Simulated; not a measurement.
Reactions of CH$_{5}$BFNS (`CSB(N)F`).

Calculated with an electronic-structure code (gas phase, PBE0-D4/def2-TZVP geometries, no zero-point term in ΔE). CCSD(T)/CBS is the MP2 limit (def2-TZVPP, def2-QZVPP) plus CCSD(T) − MP2 in def2-TZVPP, frozen cores. This one scheme is used for every species. Functionals use def2-TZVPP. Triplets are unrestricted, without spin–orbit coupling. Elements past krypton have def2 core potentials. For Ge, Se, Te outer-core shells are correlated without core-valence functions, which leaves a few kJ/mol of doubt a bond. Scalar relativity is left out up to krypton. One conformer a species, not always the lowest.

```csv
reaction,CCSD(T)/CBS(def2) (eV)
`CSB(N)F` + H₂Se → `NB(F)[SeH]` + CH₃SH,0.07
`CSB(N)F` → `CNB(F)S`,0.23
`CSB(N)F` → `[CH2]` (triplet) + `NB(F)S`,?
`CSB(N)F` + `NC(N)O` → `COC(N)N` + `NB(F)S`,?
`CSB(N)F` + H₂Te → `NB(F)[TeH]` + CH₃SH,?
`CSB(N)F` + CH₄ → `CSB(C)N` + H–F,1.29
`CSB(N)F` + CH₃OH → `COB(N)F` + CH₃SH,-0.65
`CSB(N)F` + `CO[SiH](N)O` → `COB(N)F` + `CS[SiH](N)O`,-0.13
`CSB(N)F` + `FCOC(F)[SiH3]` → `CSB(F)[SiH3]` + `NC(F)OCF`,1.23
`CSB(N)F` + `[CH3][Ge][OH]` → `CB(N)F` + `C[S][Ge][OH]`,-0.73
```

Problem. Fill in the missing values. (Best estimate.)

Solution. The calculation gave: `CSB(N)F` → `[CH2]` (triplet) + `NB(F)S`: +4.40 eV; `CSB(N)F` + `NC(N)O` → `COC(N)N` + `NB(F)S`: +0.31 eV; `CSB(N)F` + H₂Te → `NB(F)[TeH]` + CH₃SH: +0.19 eV.

Largest T1 diagnostic: 0.014, for `C[S][Ge][OH]`.

Wall-clock times of runs on species here (2 to 13 atoms): PBE0-D4/def2-TZVPP single point (24 runs), 0.15 to 7.5 s each; PBE0-D4/def2-TZVP vibrational analysis (14 runs), 1.2 s to 2.9 min each. They ran on 2 to 4 threads of various AMD EPYC, Arm Neoverse and Intel Xeon processors (where recorded). Some hosts were shared, and the program was a development build.
